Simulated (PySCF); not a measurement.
PySCF input for CH7NOSi2, SMILES C1N[SiH2]O[SiH2]1, PBE/def2-TZVP. Coordinates come from a PBE0-D3(BJ)/def2-SVP optimisation. The structure was generated by enumeration, and PubChem lists no compound with its InChIKey, so it may never have been made. One conformer was computed; it need not be the lowest.

```python
import numpy as np
from pyscf import gto, scf, dft, lo
from pyscf.data import radii
from pyscf.prop.polarizability import rks as pol

mol = gto.M(
    atom='''
    C     1.28669743   -0.87381595   -0.17381011
    N     1.31232669    0.52091205    0.24246255
    Si   -0.18793045    1.29241117    0.64030150
    O    -1.25036732    0.17625796   -0.01332223
    Si   -0.53024993   -1.18634471   -0.67287800
    H     1.95151778   -1.05432952   -1.03837337
    H     1.60102044   -1.57839913    0.62206887
    H     2.22536259    0.90625154    0.45144850
    H    -0.32318063    2.63700103    0.00625667
    H    -0.48005350    1.44178247    2.09968427
    H    -0.72457660   -1.21961269   -2.15247475
    H    -1.09909736   -2.43117658   -0.08033858
    ''',
    basis='def2-TZVP',
    charge=0,
    spin=0,
    max_memory=1600,
    verbose=4,
)
mf = dft.RKS(mol, xc='pbe').density_fit(auxbasis='def2-universal-jkfit')
mf.grids.level = 3
mf.conv_tol = 1e-10
mf.max_cycle = 100
mf.kernel()
mf.analyze()

# [left out here: the lines that compute and print the populations, bond orders and multipoles]
```

Program output:

```
[...]
MO #151 energy= 2.59607119304983   occ= 0
MO #152 energy= 2.63781294526884   occ= 0
MO #153 energy= 2.64551708035211   occ= 0
MO #154 energy= 2.70660190342309   occ= 0
MO #155 energy= 2.78474308303489   occ= 0
MO #156 energy= 2.82802111502783   occ= 0
MO #157 energy= 2.85737333582051   occ= 0
MO #158 energy= 2.87498432230871   occ= 0
MO #159 energy= 2.91794498718005   occ= 0
MO #160 energy= 3.05556382037948   occ= 0
MO #161 energy= 3.13642766673602   occ= 0
MO #162 energy= 3.18313141003975   occ= 0
MO #163 energy= 3.19713052919775   occ= 0
MO #164 energy= 3.21234130232797   occ= 0
MO #165 energy= 3.21788489987198   occ= 0
MO #166 energy= 3.27361307152544   occ= 0
MO #167 energy= 3.3112203788916    occ= 0
MO #168 energy= 3.35838477352539   occ= 0
MO #169 energy= 3.427439475855     occ= 0
MO #170 energy= 3.47716004136345   occ= 0
MO #171 energy= 3.54980033367878   occ= 0
MO #172 energy= 3.75255754440309   occ= 0
MO #173 energy= 3.98913718850208   occ= 0
MO #174 energy= 4.09316303809216   occ= 0
MO #175 energy= 4.15665876100983   occ= 0
MO #176 energy= 4.21678929619772   occ= 0
MO #177 energy= 4.32343513472465   occ= 0
MO #178 energy= 4.61330190538865   occ= 0
MO #179 energy= 4.75837795139793   occ= 0
MO #180 energy= 4.78838704124254   occ= 0
MO #181 energy= 4.82833796237818   occ= 0
MO #182 energy= 4.97476544002154   occ= 0
MO #183 energy= 5.04651650166379   occ= 0
MO #184 energy= 5.05505606094147   occ= 0
MO #185 energy= 5.06276708043047   occ= 0
MO #186 energy= 5.08126790554691   occ= 0
MO #187 energy= 5.10353161257332   occ= 0
MO #188 energy= 5.13995868673698   occ= 0
MO #189 energy= 5.14746352305334   occ= 0
MO #190 energy= 5.17206080079624   occ= 0
MO #191 energy= 5.23939558853417   occ= 0
MO #192 energy= 5.29074257377471   occ= 0
MO #193 energy= 5.55455643167387   occ= 0
MO #194 energy= 6.04204988339686   occ= 0
MO #195 energy= 6.07296023675876   occ= 0
MO #196 energy= 6.31936560190782   occ= 0
MO #197 energy= 6.37308216909678   occ= 0
MO #198 energy= 6.37723756005129   occ= 0
MO #199 energy= 6.43197084384753   occ= 0
MO #200 energy= 6.4762981533396    occ= 0
MO #201 energy= 6.49279728059427   occ= 0
MO #202 energy= 6.55078898337749   occ= 0
MO #203 energy= 6.80970666876345   occ= 0
MO #204 energy= 6.85190804333958   occ= 0
MO #205 energy= 11.2033043459451   occ= 0
MO #206 energy= 11.3022384650432   occ= 0
MO #207 energy= 22.0116129990355   occ= 0
MO #208 energy= 31.7536823244149   occ= 0
MO #209 energy= 43.2464363687907   occ= 0
 ** Mulliken pop on meta-lowdin orthogonal AOs  **
 ** Mulliken pop  **
pop of  0 C 1s            1.99986
pop of  0 C 2s            1.05583
pop of  0 C 3s            0.00178
pop of  0 C 4s            0.00198
pop of  0 C 5s            0.00017
pop of  0 C 2px           1.22456
pop of  0 C 2py           0.92895
pop of  0 C 2pz           1.12229
pop of  0 C 3px           0.00185
pop of  0 C 3py           0.00284
pop of  0 C 3pz           0.00285
pop of  0 C 4px           0.00036
pop of  0 C 4py           0.00059
pop of  0 C 4pz           0.00041
pop of  0 C 3dxy          0.00088
pop of  0 C 3dyz          0.00308
pop of  0 C 3dz^2         0.00201
pop of  0 C 3dxz          0.00052
pop of  0 C 3dx2-y2       0.00169
pop of  0 C 4dxy          0.00037
pop of  0 C 4dyz          0.00017
pop of  0 C 4dz^2         0.00028
pop of  0 C 4dxz          0.00052
pop of  0 C 4dx2-y2       0.00027
pop of  0 C 4f-3          0.00021
pop of  0 C 4f-2          0.00012
pop of  0 C 4f-1          0.00029
pop of  0 C 4f+0          0.00006
pop of  0 C 4f+1          0.00044
pop of  0 C 4f+2          0.00066
pop of  0 C 4f+3          0.00014
pop of  1 N 1s            1.99990
pop of  1 N 2s            1.29471
pop of  1 N 3s            0.00194
pop of  1 N 4s            0.00150
pop of  1 N 5s            0.00012
pop of  1 N 2px           1.29761
pop of  1 N 2py           1.24076
pop of  1 N 2pz           1.70196
pop of  1 N 3px           0.00105
pop of  1 N 3py           0.00424
pop of  1 N 3pz           0.02085
pop of  1 N 4px           0.00090
pop of  1 N 4py           0.00031
pop of  1 N 4pz           0.00051
pop of  1 N 3dxy          0.00090
pop of  1 N 3dyz          0.00092
pop of  1 N 3dz^2         0.00197
pop of  1 N 3dxz          0.00064
pop of  1 N 3dx2-y2       0.00106
pop of  1 N 4dxy          0.00023
pop of  1 N 4dyz          0.00021
pop of  1 N 4dz^2         0.00032
pop of  1 N 4dxz          0.00014
pop of  1 N 4dx2-y2       0.00028
pop of  1 N 4f-3          0.00055
pop of  1 N 4f-2          0.00014
pop of  1 N 4f-1          0.00027
pop of  1 N 4f+0          0.00037
pop of  1 N 4f+1          0.00034
pop of  1 N 4f+2          0.00018
pop of  1 N 4f+3          0.00006
pop of  2 Si 1s           1.99998
pop of  2 Si 2s           1.99957
pop of  2 Si 3s           0.99153
pop of  2 Si 4s           0.00455
pop of  2 Si 5s           0.00036
pop of  2 Si 2px          1.99978
pop of  2 Si 2py          1.99979
pop of  2 Si 2pz          1.99980
pop of  2 Si 3px          0.47818
pop of  2 Si 3py          0.68966
pop of  2 Si 3pz          0.81876
pop of  2 Si 4px          0.00948
pop of  2 Si 4py          0.00866
pop of  2 Si 4pz          0.01043
pop of  2 Si 5px          0.00190
pop of  2 Si 5py          0.00099
pop of  2 Si 5pz          0.00092
pop of  2 Si 6px          0.00021
pop of  2 Si 6py          0.00014
pop of  2 Si 6pz          0.00010
pop of  2 Si 3dxy         0.00836
pop of  2 Si 3dyz         0.00988
pop of  2 Si 3dz^2        0.01382
pop of  2 Si 3dxz         0.01985
pop of  2 Si 3dx2-y2      0.01124
pop of  2 Si 4dxy         0.00208
pop of  2 Si 4dyz         0.00133
pop of  2 Si 4dz^2        0.00285
pop of  2 Si 4dxz         0.00105
pop of  2 Si 4dx2-y2      0.00302
pop of  2 Si 4f-3         0.00078
pop of  2 Si 4f-2         0.00012
pop of  2 Si 4f-1         0.00079
pop of  2 Si 4f+0         0.00092
pop of  2 Si 4f+1         0.00047
pop of  2 Si 4f+2         0.00045
pop of  2 Si 4f+3         0.00025
pop of  3 O 1s            1.99993
pop of  3 O 2s            1.65345
pop of  3 O 3s            0.00103
pop of  3 O 4s            0.00097
pop of  3 O 5s            0.00009
pop of  3 O 2px           1.75946
pop of  3 O 2py           1.58960
pop of  3 O 2pz           1.75202
pop of  3 O 3px           0.00405
pop of  3 O 3py           0.00211
pop of  3 O 3pz           0.00457
pop of  3 O 4px           0.00103
pop of  3 O 4py           0.00121
pop of  3 O 4pz           0.00064
pop of  3 O 3dxy          0.00356
pop of  3 O 3dyz          0.00101
pop of  3 O 3dz^2         0.00144
pop of  3 O 3dxz          0.00309
pop of  3 O 3dx2-y2       0.00234
pop of  3 O 4dxy          0.00047
pop of  3 O 4dyz          0.00020
pop of  3 O 4dz^2         0.00027
pop of  3 O 4dxz          0.00047
pop of  3 O 4dx2-y2       0.00033
pop of  3 O 4f-3          0.00005
pop of  3 O 4f-2          0.00022
pop of  3 O 4f-1          0.00022
pop of  3 O 4f+0          0.00014
pop of  3 O 4f+1          0.00003
pop of  3 O 4f+2          0.00015
pop of  3 O 4f+3          0.00013
pop of  4 Si 1s           1.99998
pop of  4 Si 2s           1.99957
pop of  4 Si 3s           1.02959
pop of  4 Si 4s           0.00411
pop of  4 Si 5s           0.00033
pop of  4 Si 2px          1.99979
pop of  4 Si 2py          1.99978
pop of  4 Si 2pz          1.99979
pop of  4 Si 3px          0.63933
pop of  4 Si 3py          0.62798
pop of  4 Si 3pz          0.80028
pop of  4 Si 4px          0.00902
pop of  4 Si 4py          0.00857
pop of  4 Si 4pz          0.00891
pop of  4 Si 5px          0.00123
pop of  4 Si 5py          0.00110
pop of  4 Si 5pz          0.00073
pop of  4 Si 6px          0.00013
pop of  4 Si 6py          0.00015
pop of  4 Si 6pz          0.00010
pop of  4 Si 3dxy         0.00563
pop of  4 Si 3dyz         0.01027
pop of  4 Si 3dz^2        0.01229
pop of  4 Si 3dxz         0.00476
pop of  4 Si 3dx2-y2      0.01105
pop of  4 Si 4dxy         0.00260
pop of  4 Si 4dyz         0.00108
pop of  4 Si 4dz^2        0.00296
pop of  4 Si 4dxz         0.00123
pop of  4 Si 4dx2-y2      0.00211
pop of  4 Si 4f-3         0.00031
pop of  4 Si 4f-2         0.00033
pop of  4 Si 4f-1         0.00071
pop of  4 Si 4f+0         0.00105
pop of  4 Si 4f+1         0.00012
pop of  4 Si 4f+2         0.00037
pop of  4 Si 4f+3         0.00077
pop of  5 H 1s            0.87378
pop of  5 H 2s            0.00362
pop of  5 H 3s            0.00256
pop of  5 H 2px           0.00042
pop of  5 H 2py           0.00015
pop of  5 H 2pz           0.00040
pop of  6 H 1s            0.88664
pop of  6 H 2s            0.00362
pop of  6 H 3s            0.00264
pop of  6 H 2px           0.00024
pop of  6 H 2py           0.00027
pop of  6 H 2pz           0.00050
pop of  7 H 1s            0.75624
pop of  7 H 2s            0.00479
pop of  7 H 3s            0.00409
pop of  7 H 2px           0.00052
pop of  7 H 2py           0.00040
pop of  7 H 2pz           0.00149
pop of  8 H 1s            1.11079
pop of  8 H 2s            0.00368
pop of  8 H 3s            0.00176
pop of  8 H 2px           0.00033
pop of  8 H 2py           0.00338
pop of  8 H 2pz           0.00098
pop of  9 H 1s            1.12248
pop of  9 H 2s            0.00385
pop of  9 H 3s            0.00227
pop of  9 H 2px           0.00048
pop of  9 H 2py           0.00009
pop of  9 H 2pz           0.00437
pop of  10 H 1s           1.09718
pop of  10 H 2s           0.00344
pop of  10 H 3s           0.00110
pop of  10 H 2px          0.00023
pop of  10 H 2py          0.00013
pop of  10 H 2pz          0.00373
pop of  11 H 1s           1.09349
pop of  11 H 2s           0.00345
pop of  11 H 3s           0.00099
pop of  11 H 2px          0.00081
pop of  11 H 2py          0.00247
pop of  11 H 2pz          0.00076
 [note: PySCF takes these on meta-Lowdin orbitals]
 ** Mulliken atomic charges  **
charge of    0C =     -0.35603
charge of    1N =     -0.57494
charge of    2Si =      0.90794
charge of    3O =     -0.78427
charge of    4Si =      0.81190
charge of    5H =      0.11907
charge of    6H =      0.10609
charge of    7H =      0.23248
charge of    8H =     -0.12091
charge of    9H =     -0.13354
charge of   10H =     -0.10581
charge of   11H =     -0.10197
Dipole moment(X, Y, Z, Debye):  2.05252, -0.35616,  0.09822
Mulliken charges [-0.2322 -0.3803  0.4072 -0.3803  0.3458  0.1112  0.1069  0.1995 -0.0454
 -0.0567 -0.0397 -0.0358] spin [0. 0. 0. 0. 0. 0. 0. 0. 0. 0. 0. 0.]
lowdin charges [-0.4413 -0.0963  0.0827  0.002   0.203   0.129   0.1228  0.1621 -0.0433
 -0.0481 -0.0367 -0.0358] spin [0. 0. 0. 0. 0. 0. 0. 0. 0. 0. 0. 0.]
meta_lowdin charges [-0.356  -0.5749  0.9079 -0.7843  0.8119  0.1191  0.1061  0.2325 -0.1209
 -0.1335 -0.1058 -0.102 ] spin [0. 0. 0. 0. 0. 0. 0. 0. 0. 0. 0. 0.]
IAO charges [-0.4475 -0.6807  1.0694 -0.85    0.9566  0.1465  0.1319  0.2653 -0.1539
 -0.1674 -0.1371 -0.1332] spin [0. 0. 0. 0. 0. 0. 0. 0. 0. 0. 0. 0.]
bond order C1-N2: Mayer 1.003, Wiberg (Lowdin) 1.384
bond order C1-Si3: Mayer 0.029, Wiberg (Lowdin) 0.206
bond order N2-Si3: Mayer 1.171, Wiberg (Lowdin) 1.414
bond order Si3-O4: Mayer 1.137, Wiberg (Lowdin) 1.516
bond order C1-Si5: Mayer 0.986, Wiberg (Lowdin) 1.097
bond order N2-Si5: Mayer 0.013, Wiberg (Lowdin) 0.158
bond order Si3-Si5: Mayer 0.075, Wiberg (Lowdin) 0.252
bond order O4-Si5: Mayer 1.156, Wiberg (Lowdin) 1.523
bond order C1-H6: Mayer 0.935, Wiberg (Lowdin) 0.872
bond order C1-H7: Mayer 0.934, Wiberg (Lowdin) 0.876
bond order N2-H8: Mayer 0.910, Wiberg (Lowdin) 0.903
bond order Si3-H9: Mayer 0.916, Wiberg (Lowdin) 0.937
bond order Si3-H10: Mayer 0.905, Wiberg (Lowdin) 0.934
bond order Si5-H11: Mayer 0.925, Wiberg (Lowdin) 0.931
bond order Si5-H12: Mayer 0.929, Wiberg (Lowdin) 0.933
dipole / D [ 2.0525 -0.3562  0.0982] traceless quadrupole (Buckingham) / D A [[ 1.7237  1.1094  1.0293]
 [ 1.1094  0.7306  1.6942]
 [ 1.0293  1.6942 -2.4543]]
ESP charges [-0.1369 -0.5315  0.5114 -0.3596  0.4245  0.0797  0.0737  0.3067 -0.099
 -0.1006 -0.0842 -0.0841]
Isotropic polarizability 70.6346115654
Polarizability anisotropy 10.889013265
 [note: both in bohr^3. PySCF forms this anisotropy from the diagonal elements only, so it depends on the axes; the yz element is 6.85 here, and the rotation-invariant anisotropy is considerably larger]
```

Self-consistency was reached.

Cost: around 2.3 core-minutes (rough).
